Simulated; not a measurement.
Program: an electronic-structure code.

The input (input.yaml):

```yaml
crystal:
  periodic: [false, false, false]
  atoms:
    - { symbol: Ga, position_ang: [0.074904, 0.257019, 0.243502] }
    - { symbol: O, position_ang: [-0.134569, -0.297255, 1.953479] }
    - { symbol: H, position_ang: [-0.461753, -1.196387, 2.044636] }
    - { symbol: "N", position_ang: [1.693032, 0.095743, -0.637383] }
    - { symbol: H, position_ang: [1.625117, -0.194109, -1.60958] }
    - { symbol: H, position_ang: [2.376719, -0.503171, -0.181592] }
    - { symbol: Cl, position_ang: [-1.711109, 0.202095, -1.038674] }
    - { symbol: "N", position_ang: [0.01811, 2.254963, 0.80569] }
    - { symbol: H, position_ang: [0.88069, 2.733855, 0.547558] }
    - { symbol: H, position_ang: [-0.773667, 2.730251, 0.372542] }
    - { symbol: H, position_ang: [-0.096173, 2.275597, 1.820222] }
magnetization:
  spin_polarized: true
  initial_magnetization: 1
basis:
  gaussian: { orbitals: def2-SVP }
hamiltonian:
  xc: pbe0
neb:
  order_check: false
  images: 5
  f_tol: 0.05
  max_iterations: 8
  final_atoms:
    - { symbol: Ga, position_ang: [0.19308063, 0.65048624, -0.10826176] }
    - { symbol: O, position_ang: [-0.06117219, -0.05100606, 1.91254469] }
    - { symbol: H, position_ang: [-0.94920589, -0.42769773, 1.98370229] }
    - { symbol: "N", position_ang: [1.6957598, 0.00822043, -0.91465486] }
    - { symbol: H, position_ang: [1.67005314, -0.94458122, -1.26243628] }
    - { symbol: H, position_ang: [2.59743618, 0.18987154, -0.48659762] }
    - { symbol: Cl, position_ang: [-1.73108789, -0.08130618, -0.83194603] }
    - { symbol: "N", position_ang: [0.07388188, 2.31177683, 0.7600164] }
    - { symbol: H, position_ang: [0.88810128, 2.91919974, 0.6949984] }
    - { symbol: H, position_ang: [-0.73365532, 2.86434981, 0.47769809] }
    - { symbol: H, position_ang: [-0.15189061, 0.91928761, 2.09533669] }
  initial_path:
    images:
      - { positions_ang: [[0.074904, 0.257019, 0.243502], [-0.134569, -0.297255, 1.953479], [-0.461753, -1.196387, 2.044636], [1.693032, 0.095743, -0.637383], [1.625117, -0.194109, -1.60958], [2.376719, -0.503171, -0.181592], [-1.711109, 0.202095, -1.038674], [0.01811, 2.254963, 0.80569], [0.88069, 2.733855, 0.547558], [-0.773667, 2.730251, 0.372542], [-0.096173, 2.275597, 1.820222]] }
      - { positions_ang: [[0.05061314, 0.17119278, 0.16208606], [-0.10014965, -0.19436269, 2.01530647], [-0.62365842, -0.88533512, 2.18420949], [1.69143436, 0.05890831, -0.73809627], [1.80131406, -0.44158219, -1.4660485], [2.30074689, -0.03572995, -0.52628098], [-1.78075741, 0.13596392, -1.07607381], [0.04622488, 2.20889107, 0.76791286], [0.74788119, 2.60305633, 0.91709215], [-0.59227959, 2.78630279, 0.26768127], [-0.05006846, 1.95129575, 1.81261126]] }
      - { positions_ang: [[0.02632229, 0.08536657, 0.08067011], [-0.0657303, -0.09147037, 2.07713395], [-0.78556384, -0.57428324, 2.32378297], [1.68983671, 0.02207362, -0.83880954], [1.97751112, -0.68905538, -1.32251701], [2.22477478, 0.43171109, -0.87096995], [-1.85040581, 0.06983283, -1.11347362], [0.07433977, 2.16281914, 0.73013573], [0.61507239, 2.47225766, 1.28662629], [-0.41089219, 2.84235458, 0.16282054], [-0.00396392, 1.62699451, 1.80500052]] }
      - { positions_ang: [[0.00203143, -0.00045965, -0.00074583], [-0.03131095, 0.01142194, 2.13896142], [-0.94746926, -0.26323136, 2.46335646], [1.68823907, -0.01476107, -0.93952281], [2.15370819, -0.93652858, -1.17898551], [2.14880266, 0.89915214, -1.21565893], [-1.92005422, 0.00370175, -1.15087343], [0.10245465, 2.11674721, 0.69235859], [0.48226358, 2.34145899, 1.65616044], [-0.22950478, 2.89840638, 0.05795981], [0.04214062, 1.30269326, 1.79738978]] }
      - { positions_ang: [[0.06571449, 0.21652231, -0.03658447], [-0.0412647, -0.00938739, 2.06348917], [-0.94804813, -0.31805349, 2.30347173], [1.69074598, -0.00710057, -0.93123349], [1.99248984, -0.93921279, -1.20680244], [2.29834717, 0.66272527, -0.97263849], [-1.85706544, -0.02463423, -1.0445643], [0.0929304, 2.18175708, 0.7149112], [0.61754282, 2.53403924, 1.3357731], [-0.39755496, 2.88705419, 0.19787257], [-0.02253645, 1.17489138, 1.89670542]] }
      - { positions_ang: [[0.12939756, 0.43350428, -0.07242312], [-0.05121845, -0.03019673, 1.98801693], [-0.94862701, -0.37287561, 2.14358701], [1.69325289, 0.00055993, -0.92294418], [1.83127149, -0.94189701, -1.23461936], [2.44789167, 0.42629841, -0.72961805], [-1.79407667, -0.0529702, -0.93825516], [0.08340614, 2.24676695, 0.7374638], [0.75282205, 2.72661949, 1.01538575], [-0.56560514, 2.875702, 0.33778533], [-0.08721353, 1.04708949, 1.99602105]] }
      - { positions_ang: [[0.19308063, 0.65048624, -0.10826176], [-0.06117219, -0.05100606, 1.91254469], [-0.94920589, -0.42769773, 1.98370229], [1.6957598, 0.00822043, -0.91465486], [1.67005314, -0.94458122, -1.26243628], [2.59743618, 0.18987154, -0.48659762], [-1.73108789, -0.08130618, -0.83194603], [0.07388188, 2.31177683, 0.7600164], [0.88810128, 2.91919974, 0.6949984], [-0.73365532, 2.86434981, 0.47769809], [-0.15189061, 0.91928761, 2.09533669]] }
```

Launched with:

```bash
$ dft run input.yaml --threads 4 --pin off --max-ram 5120MiB --backend cpu --events-out ev --progress --plain --runs-dir out
```

**Question.** What does the program answer?

**Answer.** The program refused the input.

```
Error: a molecule whose nuclei and cores have a total charge of 76 cannot have a net charge of 0 together with 1 unpaired electrons
```

A run of the PBE0/def2-SVP path search behind this (11 atoms in its input) lasted 0.05 s of wall time on 4 threads of Intel Xeon Platinum 8259CL (Skylake/Cascade Lake). The host was shared with other jobs. The program was a development build.
